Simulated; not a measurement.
cis-[Co(NCS)2(en)2]+ (C₆H₁₆CoN₆S₂⁺), relaxed as a singlet with RKS PBE-D4/def2-SVP, starting from the GFN2-xTB geometry. Force threshold 0.03 eV/Å.

The restricted singlet is unstable towards broken spin symmetry in Hartree–Fock (as tested in another run); at PBE-D4/def2-SVP this wasn't settled.

Start:

```xyz
31

Co    0.0078   -0.2530    0.2023
N    -0.1185   -2.0721   -0.0473
C    -0.1360   -3.1017    0.5514
S    -0.1926   -4.5483    1.1452
N     0.3062   -0.3543    2.0147
C     0.6702   -1.1036    2.8664
S     1.1501   -1.9114    4.1182
N    -0.5599   -0.0709   -1.8062
C    -2.0058   -0.3540   -1.8606
C    -2.6588    0.3119   -0.6544
N    -1.9407   -0.1654    0.5364
H    -0.3818    0.8334   -2.2404
H    -0.0783   -0.7662   -2.3725
H    -2.4596   -0.0050   -2.7926
H    -2.1411   -1.4347   -1.7852
H    -2.5576    1.3986   -0.7220
H    -3.7242    0.0666   -0.6119
H    -2.2256   -1.1301    0.7258
H    -2.2107    0.3684    1.3636
N     1.9569   -0.3372   -0.1330
C     2.5027    1.0018   -0.4033
C     1.8125    1.9651    0.5561
N     0.3567    1.8044    0.3884
H     2.3705   -0.6891    0.7347
H     2.2407   -0.9971   -0.8586
H     3.5872    1.0337   -0.2630
H     2.2806    1.2764   -1.4381
H     2.0670    1.6889    1.5813
H     2.1374    2.9941    0.3764
H     0.0473    2.3816   -0.3922
H    -0.1022    2.1691    1.2206
```

```
step  energy (eV)  largest force component (eV/Å)  SCF passes
   1  -74662.4987                           1.865          58
   2  -74662.7318                           0.412          26
   3  -74662.7765                           0.374          25
   4  -74662.7875                           0.164          25
   5  -74662.7881                           0.177          29
   6  -74662.7929                           0.113          25
   7  -74662.7946                           0.054          26
   8  -74662.7958                           0.037          25
   9  -74662.7970                           0.266          33
  10  -74662.7995                           0.128          26
  11  -74662.8007                           0.127          25
  12  -74662.8019                           0.233          32
  13  -74662.8038                           0.061          27
  14  -74662.8045                           0.050          25
  15  -74662.8051                           0.105          24
  16  -74662.8055                           0.062          26
  17  -74662.8059                           0.022          26
  18  -74662.8060                           0.011          26
  19  -74662.8060                           0.013          26
```

Force components are those of the run's own axes.

End:

```xyz
31

Co    0.016   -0.198    0.167
N    -0.189   -2.067   -0.069
C     0.256   -3.070    0.463
S     0.790   -4.434    1.085
N     0.422   -0.294    2.017
C     0.216   -1.096    2.913
S    -0.010   -2.071    4.150
N    -0.583   -0.050   -1.778
C    -2.048   -0.329   -1.792
C    -2.672    0.338   -0.576
N    -1.900   -0.106    0.606
H    -0.386    0.839   -2.263
H    -0.101   -0.790   -2.311
H    -2.530    0.004   -2.734
H    -2.164   -1.428   -1.714
H    -2.601    1.444   -0.648
H    -3.750    0.087   -0.492
H    -2.108   -1.093    0.833
H    -2.112    0.440    1.454
N     1.939   -0.372   -0.206
C     2.526    0.959   -0.478
C     1.870    1.940    0.482
N     0.391    1.798    0.357
H     2.293   -0.755    0.688
H     2.167   -1.067   -0.932
H     3.630    0.963   -0.360
H     2.310    1.230   -1.533
H     2.130    1.670    1.525
H     2.209    2.981    0.300
H     0.036    2.415   -0.389
H    -0.047    2.114    1.235
```

By distances, no bond broke or formed. The bond that changes most is Co1–N5, from 1.84 to 1.90 Å (atoms count from 1).

The force fell under the threshold at step 17, but the optimiser went on. No frequencies were taken in this run, so the end may be a saddle point.

Run time 50 s (2 threads of AMD EPYC 7R13 on a shared host and a share (18 GiB) of an NVIDIA H100 80GB HBM3), peak host memory 1 GiB.
